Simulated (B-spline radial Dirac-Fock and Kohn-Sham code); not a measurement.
**Ionisation of each subshell: At⁵⁴⁺**

System: astatine as At⁵⁴⁺, configuration [Ar] 3d10 4s2 4p1; nuclear rms radius 5.5391 fm (A = 210).

Calculated with a radial B-spline solver, using Dirac-Fock (average of configuration) total-energy differences with a finite nucleus, the Breit interaction including its frequency dependence, and self-energy and vacuum-polarisation corrections. Correlation and solid-state effects are left out. Energies are counted from the vacuum level.

All terms are in eV, carry their sign (relaxation lowers the binding energy) and add up to the binding energy; ⟨r⟩ is the mean radius of the orbital in the initial state.

```
subshell  −ε (Koopmans)  relaxation    Breit  self-energy  vacuum polarisation  binding energy  ⟨r⟩ (bohr)
       K        99467.9      -57.39  -365.05      -249.64                55.88         98851.8       0.015
      L1        20657.3      -21.29   -44.53       -38.94                 8.29         20560.8       0.063
      L2        19961.8      -25.93   -72.84        -2.09                 0.70         19861.6       0.052
      L3        17347.2      -21.80   -41.57        -3.42                -0.27         17280.2       0.061
      M1         7247.8       -3.83    -9.76        -9.47                 1.98          7226.7       0.162
      M2         6940.2       -4.66   -15.83        -0.76                 0.18          6919.1       0.153
      M3         6318.0       -3.68    -8.79        -0.96                -0.08          6304.5       0.168
      M4         5843.0       -5.25    -7.52         0.60                -0.09          5830.7       0.146
      M5         5711.7       -4.79    -5.20         0.26                -0.09          5701.9       0.150
      N1         3513.8       -0.38    -3.34        -3.18                 0.66          3507.5       0.323
    N2,3         3254.2       -0.35    -3.66        -0.31                 0.00          3249.9       0.339
```

For the deepest level, K (1s), the Breit terms make up -0.369 % of the binding energy, QED -0.196 % and orbital relaxation -0.058 %.

Spin-orbit splittings: 2p 2581.4 eV, 3p 614.7 eV, 3d 128.8 eV.

Going to the tabulated ground configuration of the next ion removes an electron from N2,3 (4p), computed at 3249.9 eV. NIST lists 3388 ± 5 eV as the ionisation energy of this species (theoretical), +138.09 eV from the computed value. Where a p, d or f shell is open in either ion the computed value averages over both j values and all terms, while the table refers to the lowest levels; that difference holds spin-orbit splitting (largest in heavy or highly charged ions), term energies where several electrons share open shells, and correlation, and it can reach 10 % or more.
